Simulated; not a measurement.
The numbers below are computed, except where a source is named.
Bk3+, configuration [Xe] 4f14 5d10 5f8 6s1.5 6p6 6d0.5 (fractional occupations, a model configuration).

Level of theory: scalar-relativistic Kohn-Sham, PBE, spin-polarised, spherical densities, point nucleus; open shells are filled with parallel spins first (spin-orbit coupling, left out, can overturn this in heavy ions) (a radial shooting solver on a logarithmic mesh with Libxc functionals).

Energy parts (Ry):
part                        energy
total                  -64150.0207
kinetic                 77489.4184
electron-nucleus      -164071.9553
Hartree                 23471.3662
exchange-correlation    -1038.8500

Orbitals (lengths in bohr, moments of r in powers of bohr):
orbital  occ.  eigenvalue (Ry)       <r^4>   <1/r>
1s up       1        -9731.482   1.460e-07   136.2
1s down     1        -9731.479   1.460e-07   136.2
2s up       1        -1859.127  0.00001947   32.08
2s down     1        -1859.123  0.00001947   32.08
2p up       3        -1511.889  0.00001887   25.86
2p down     3        -1511.885  0.00001887   25.86
3s up       1        -478.9726   0.0006856   11.75
3s down     1        -478.9138   0.0006855   11.75
3p up       3        -383.8869   0.0008570   10.02
3p down     3        -383.8246   0.0008569   10.02
3d up       5        -308.6463   0.0006668   9.236
3d down     5        -308.5968   0.0006666   9.236
4s up       1        -127.4350     0.01348   5.141
4s down     1        -127.3954     0.01348   5.140
4p up       3        -96.47577     0.01932   4.448
4p down     3        -96.44247     0.01931   4.448
4d up       5        -67.84621     0.02390   4.016
4d down     5        -67.80893     0.02386   4.016
4f up       7        -38.35492     0.02530   3.677
4f down     7        -38.29692     0.02521   3.677
5s up       1        -30.74442      0.2277   2.356
5s down     1        -30.56121      0.2254   2.363
5p up       3        -20.96196      0.3828   2.011
5p down     3        -20.72522      0.3784   2.019
5d up       5        -11.34329      0.7456   1.685
5d down     5        -11.05830      0.7387   1.693
6s up       1         -6.30033       5.094   1.018
6s down   0.5         -6.00978       5.316   1.007
6p up       3         -3.90604       12.06  0.8074
6p down     3         -3.68262       13.03  0.7909
5f up       7         -2.59224       4.694   1.157
5f down     1         -2.29437       5.437   1.143
6d up     0.5         -1.81861       57.27  0.5465
7s up       0         -1.80658       139.1  0.4222
7s down     0         -1.72401       146.5  0.4158
6d down     0         -1.69548       64.85  0.5262
7p up       0         -1.29179       334.8  0.3360

The highest occupied level is 6d up at -24.743 eV. The density falls to 0.001 e/bohr^3 at r = 3.53 bohr. Summed over all electrons, <r^2> = 51.11 bohr^2, which gives a Langevin (diamagnetic) susceptibility term of -40.5 x 10^-6 cm^3/mol.

Time and hardware: the calculation behind this needed 0.41 s on one thread (processor not recorded).
